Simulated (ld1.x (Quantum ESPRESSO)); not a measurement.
Scattering properties, ultrasoft potential for europium (Eu)

```
Element                 : europium
Generator               : ld1.x (Quantum ESPRESSO) 7.5
Type                    : ultrasoft
Functional              : PBE
Relativity              : fully relativistic
Frozen core             : [Kr] 4d10 4f7
Valence charge          : 10
Reference configuration : 5s2 5p6 5d0.5 6s1.5 6p0
Partial waves           : 5s (bound): rcut 2.00, rcutus 2.28 bohr; 6s (bound): rcut 2.00, rcutus 2.28 bohr; 5p (bound): rcut 2.62, rcutus 2.78 bohr; 6p (bound, empty): rcut 2.62, rcutus 2.78 bohr; 5d (bound): rcut 3.28, rcutus 4.00 bohr; 5d channel at 0.4 Ry: rcut 3.28, rcutus 4.00 bohr
Local potential         : all-electron potential smoothed inside 1.94 bohr (lloc = -1)
Core correction         : a·sin(br)/r model core inside 1.80 bohr
Augmentation charge     : PSQ, inside the norm-conserving radii
```

Open shells are filled in proportion to 2j + 1 (rel_dist='average').

The phase is arctan(r·u′/u) with u = r·R(r), unwrapped; energies in Ry, scanned from -5 to 5 Ry. A pole is an energy at which the radial function vanishes at the test radius. The pseudo phase is shifted by a multiple of π to meet the all-electron one at the reference energy, and phase errors are pseudo minus all-electron; the curves can meet again beyond the range given. Levels narrower than the energy grid can be missing from the lists of poles.

```csv
channel,radius (bohr),reference energy (Ry),"poles, all-electron","poles, pseudo",unbroken range about the reference energy with phases within 0.05 rad,phase error 1 Ry above the reference energy (rad)
s,4.37,-0.25,"0.34, 3.39","0.34, 3.40",the whole range,+0.000
p1/2,4.37,-0.09,"-1.89, 0.86, 4.07","-1.89, 0.82, 3.48",-2.5 to 1.4,-0.014
p3/2,4.37,-0.08,"-1.61, 0.99, 4.29","-1.61, 0.96, 3.71",below 1.7,-0.008
d3/2,4.37,-0.10,"0.09, 2.15","-0.48, 0.07, 0.59",-0.1 to 0.5,-2.038
d5/2,4.37,-0.09,"0.12, 2.19","-1.31, 0.10, 0.54",-0.2 to 0.5,-2.236
```

The ghost test of this file was not conclusive. Its overlap operator is not positive definite in a basis up to 400 Ry (lowest eigenvalue p1/2 -0.36, p3/2 -0.26, d3/2 -3.04, d5/2 -1.52), so the file is unfit for use: the generalised eigenproblem breaks down once the basis is large enough, and its test numbers describe a broken file.

Phases in the p1/2 channel:

```csv
E (Ry),all-electron,pseudo
-5.00,1.465,1.465
-4.48,1.459,1.459
-3.96,1.451,1.451
-3.44,1.442,1.442
-2.92,1.429,1.430
-2.40,1.411,1.409
-1.88,-1.694,-1.695
-1.36,-1.786,-1.787
-0.84,-1.866,-1.867
-0.32,-2.152,-2.153
0.20,-4.204,-4.209
0.72,-4.669,-4.679
1.24,-4.806,-4.836
1.76,-4.984,-5.201
2.28,-6.338,-7.481
2.80,-7.620,-7.756
3.32,-7.769,-7.837
3.84,-7.833,-7.889
4.36,-7.879,-7.942
4.88,-7.926,-8.027
```

Run time: the calculation behind this took 2 s of wall time on one thread (processor not recorded).
